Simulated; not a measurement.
All-electron atom: Mt0.125+ in [Hg] 5f14 6p5.875 6d7 7s2 (fractional occupations, a model configuration).

Calculated with a radial shooting solver on a logarithmic mesh with Libxc functionals: scalar-relativistic Kohn-Sham, BLYP, spin-unpolarised, spherical densities, point nucleus.

Energy parts (hartree):
total: -43703.7288
kinetic: 57372.7506
electron-nucleus: -116099.8624
Hartree: 15674.1805
exchange-correlation: -650.7975

Orbitals (lengths in bohr, moments of r in powers of bohr; <r^-3> diverges for s and p1/2):
orbital   occ.  eigenvalue (hartree)      <r>  <r^-3>
1s           2             -6602.194  0.01025       -
2s           2             -1326.321  0.04311       -
2p           6             -1008.856  0.04307  102100
3s           2             -352.3873   0.1124       -
3p           6             -267.5160   0.1216   26570
3d          10             -214.3385   0.1120    2420
4s           2             -98.91050   0.2401       -
4p           6             -71.49182   0.2683    7613
4d          10             -51.24300   0.2771   651.2
4f          14             -32.00660   0.2640   152.5
5s           2             -24.82195   0.4769       -
5p           6             -15.79954   0.5509    2123
5d          10              -8.53677   0.6251   158.2
5f          14              -1.87932   0.7754   25.28
6s           2              -4.20634   0.9946       -
6p       5.875              -1.90269    1.258   389.0
6d           7              -0.25307    1.972   14.05
7s           2              -0.33406    2.662       -

The highest occupied level is 6d at -6.886 eV. The density falls to 0.001 e/bohr^3 at r = 4.51 bohr.

Run time: the calculation behind this needed 0.29 s of wall time on one thread (processor not recorded).
